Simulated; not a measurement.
**FGeH3OSi: structure from calculated spectroscopic constants**

These gas-phase data were calculated for one isomer of FGeH3OSi at PBE0-D4/def2-SVP (harmonic, unscaled wavenumbers; equilibrium rotational constants with average atomic masses):

| Quantity | Value |
| --- | --- |
| rotational constants | 12.22, 1.398, 1.322 GHz |
| all wavenumbers above 1500 cm⁻¹ | 2285, 2259, 1843 |
| dipole moment | 1.74 D (PBE0/def2-TZVPD) |

Candidates:

(1) `[F][Ge][O][SiH3]`, a singlet
(2) `F[SiH2][O][GeH]`, a singlet

**Question.** Which structure fits?

**Answer.** Candidate (2). 2 modes lie between 2000 and 2380 cm⁻¹, one for each Si–H bond, while (1) has 3.

The same quantities for all candidates:

```tsv
	rotational constants (GHz)	wavenumbers above 1500 cm⁻¹	dipole (D)	E above the lowest, PBE0-D4/def2-SVP (kcal/mol)
(1)	8.241, 2.057, 1.679	2253, 2246, 2243	1.46	0.0
(2)	12.22, 1.398, 1.322	2285, 2259, 1843	1.74	2.7
```

Each candidate is one conformer. Programs: an electronic-structure code.

Cost: 6 timed runs behind this (inputs of 7 atoms) needed 3.9 to 39 s of wall time each (median 16 s), on 2 threads of Intel Xeon 6975P-C (Granite Rapids). The hosts were shared with other jobs. The program was a development build.
